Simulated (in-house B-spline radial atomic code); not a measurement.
Configurations of the nobelium ion No⁸⁺, with energies counted from [Rn] 5f8. Method: Dirac-Hartree-Fock, average of configuration, Fermi nucleus of rms radius 5.89892 fm. Calculated with a B-spline radial code for spherical atoms. Energies include first-order Breit, QED and recoil terms.

Occupations are held fixed; configurations that lie above the ionisation limit could autoionise.

| configuration | E - E(ref) (eV) | highest orbital | its <r> (bohr) |
| --- | --- | --- | --- |
| [Rn] 5f7 5g1 | 95.796 | 5g7/2 | 2.555 |
| [Rn] 5f7 9s1 | 107.79 | 9s1/2 | 5.294 |
| [Xe] 4f14 5d10 5f8 6s2 6p5 8d1 | 110.2 | 8d5/2 | 4.826 |
| [Rn] 5f7 10s1 | 117.67 | 10s1/2 | 7.341 |
| [Xe] 4f14 5d9 5f8 6s2 6p6 8s1 | 248 | 8s1/2 | 3.572 |
| [Xe] 4f14 5d9 5f8 6s2 6p6 6g1 | 266.82 | 6g7/2 | 4.085 |
| [Xe] 4f14 5d9 5f8 6s2 6p6 10g1 | 288.44 | 10g9/2 | 14.13 |

**Question.** Order these further configurations by energy, lowest first.
A. [Xe] 4f14 5d9 5f8 6s2 6p6 9s1
B. [Xe] 4f14 5d10 5f8 6s2 6p5 8s1
C. [Rn] 5f7 8p1
D. [Xe] 4f14 5d10 5f8 6s2 6p5 9s1
E. [Xe] 4f14 5d9 5f8 6s2 6p6 7s1

**Answer.** B (94.618 eV), C (97.512 eV), D (111.77 eV), E (212.41 eV), A (265.3 eV).

**Question.** How far above the reference does [Xe] 4f14 5d9 5f9 6s2 6p6 lie?

**Answer.** 156.68 eV; its least bound orbital is 6p3/2 with <r> = 1.368 bohr.

**Question.** How far above the reference does [Rn] 5f7 10p1 lie?

**Answer.** 120.09 eV; its least bound orbital is 10p3/2 with <r> = 8.16 bohr.

**Question.** How far above the reference does [Rn] 5f7 8g1 lie?

**Answer.** 124.02 eV; its least bound orbital is 8g7/2 with <r> = 8.451 bohr.

Timing: 16 timed runs behind this took 1 to 1.8 s of wall time each (median 1.2 s), on one thread (processor not recorded).
